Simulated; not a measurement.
Reaction (ligand exchange at the Al–S bond): `FC[S][AlH][F]` + HBr → `[F][AlH][Br]` + `FCS`

Gas-phase electronic energies from the program, PBE0-D4/def2-TZVP geometries. CCSD(T)/CBS adds triple-zeta CCSD(T) − MP2 to the extrapolated MP2 energy (def2 sets, frozen cores). Functionals use def2-TZVPP. B3LYP here is the variant with VWN-RPA as its local correlation; programs differ in this. HSE06 is defined as in plane-wave codes. For Br outer-core shells are correlated without core-valence functions, which leaves a few kJ/mol of doubt a bond. Scalar relativity is left out up to krypton. One conformer a species, not always the lowest. Close contacts that the SMILES don't draw, and that count in the energies: Al···F 1.96 Å in `FC[S][AlH][F]`.

`FC[S][AlH][F]`:

Z-matrix (Å, degrees):
```
C
S 1 1.781
F 1 1.481 2 106.1
H 1 1.088 2 114.7 3 -113.8
H 1 1.088 2 114.3 3 114.1
Al 2 2.248 1 79.6 3 6.5
F 6 1.651 2 116.5 1 91.7
H 6 1.568 2 121.6 1 -110.3
```

HBr:

```xyz
2

Br   -0.526   -0.214    0.426
H     0.526    0.214   -0.426
```

`[F][AlH][Br]`:

Cartesian coordinates in Å:
```
F -1.451 0.090 -0.864
Al -0.120 -0.071 0.082
Br 1.804 0.781 -0.677
H -0.232 -0.799 1.460
```

`FCS`:

Z-matrix (Å, degrees):
```
C
S 1 1.789
F 1 1.375 2 113.1
H 1 1.090 2 110.8 3 121.5
H 1 1.092 2 106.3 3 -118.9
H 2 1.342 1 96.6 3 -76.4
```

| level | ΔE (kcal/mol) |
| --- | --- |
| B3LYP-D4 | -9.7 |
| r2SCANh-D4 | -8.7 |
| BHLYP-D4 | -10.2 |
| B2PLYP | -9.8 |
| r2SCANh | -9.0 |
| HSE06 | -10.4 |
| MP2/def2-QZVPP | -8.5 |
| MP2/CBS(def2) | -8.7 |

(1) What does CCSD(T)/CBS give? (An estimate is asked.)

(2) What do rigid-rotor, harmonic-oscillator terms from PBE0-D4/def2-TZVP frequencies (298.15 K, 1 bar) make of the CCSD(T)/CBS value? (Best estimate.)

Largest T1 diagnostic among the species: 0.013.

## Answers

(1) Computed: -8.4 kcal/mol. The listed levels differ from it by -1.3, -0.3, -1.8, -1.4, -0.6, -2.0, -0.1, -0.3 kcal/mol.

(2) Computed: ΔZPE = +1.3 kcal/mol, ΔH = -7.6 kcal/mol, ΔS = 28 J/(mol·K), ΔG = -9.6 kcal/mol.

In def2-TZVPP, CCSD(T) changes the Hartree–Fock value by +5.6 kcal/mol (the triples alone add +1.0 kcal/mol) and MP2 changes it by +5.2 kcal/mol. At CCSD(T), def2-SVP lies +2.4 kcal/mol from the extrapolated value and def2-TZVPP +0.4 kcal/mol.

CCSD(T)/CBS has its own doubt, a few kJ/mol and more with outer-core shells, so smaller differences from it don't rank the levels.

Wall times of runs on species here (2 to 8 atoms): CCSD(T)/def2-SVP single point (4 runs), 0.45 to 4.5 s each; BHLYP-D4/def2-TZVPP single point (4 runs), 0.4 to 4.8 s each; r2SCANh-D4/def2-TZVPP single point (4 runs), 0.85 to 8 s each; CCSD(T)/def2-QZVPP single point, 6.5 s; PBE0-D4/def2-TZVP relaxation (4 runs), 2.5 to 32 s each; PBE0-D4/def2-TZVP vibrational analysis (4 runs), 3.5 s to 3 min each. They ran on 2 threads of AMD EPYC 7R13 or Arm Neoverse V1 (where recorded). Some hosts were shared, and the program was a development build.
